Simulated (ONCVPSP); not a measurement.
**LDA (Perdew-Zunger) ONCV dataset for At (Z = 85), scalar-relativistic all-electron reference.**

```json
{"Element": "At (Z = 85)", "Generator": "ONCVPSP 4.0.1", "Type": "optimised norm-conserving Vanderbilt (ONCV)", "Functional": "LDA (Perdew-Zunger)", "Relativity": "scalar-relativistic", "Frozen core": "[Xe] 4f14 5d10", "Valence charge": "7", "Reference configuration": "6s2 6p5", "Partial waves": "6s: rc 1.75 bohr, ncon 4, nbas 9, qcut 3.5 1/bohr, 2 projectors, debl 2.1 Ha; 6p: rc 1.95 bohr, ncon 4, nbas 8, qcut 3.8 1/bohr, 2 projectors, debl 1.5 Ha", "Local potential": "polynomial inside 1.75 bohr (lpopt 5, dvloc0 0 Ha)", "Core correction": "none"}
```

All-electron outer shells of the reference configuration (LDA (Perdew-Zunger), scalar-relativistic, ld1.x):

```csv
shell,level (eV),outermost node (bohr),outermost maximum (bohr)
5p,-116.90,0.46,0.81
5d,-39.73,0.49,0.97
6s,-19.66,0.93,1.70
6p,-6.85,1.07,2.16
```

Problem. Does the generator finish with these settings?

Solution. Yes, a potential is produced and its reference levels are reproduced.

Problem. Estimate the cutoffs (Ha) at which the residual kinetic energy of the hardest occupied pseudo-wave falls to 1 and 0.1 mHa per electron.

Solution. 25 Ha and 71 Ha.

Problem. What does a ghost test show?

Solution. No bound ghost flagged; GHOST(+) flagged for s at 28.1 eV, p at 81.9 eV.

Problem. Which valence shell sets the plane-wave cutoff?

Solution. 6s: 25 Ha for 1 mHa per electron, against 7 Ha for 6p.

Problem. Tests: 6s2 6p4; 6s2 6p3; 6s2 6p2; 6s2 6p1. Which has the largest error in its energy relative to the reference configuration, and how large is it?

Solution. 6s2 6p1, with +106 meV (all-electron minus pseudo) on +95.13 eV.

Run time: the ONCVPSP run behind this took 2.5 s of wall time on one thread (processor not recorded).
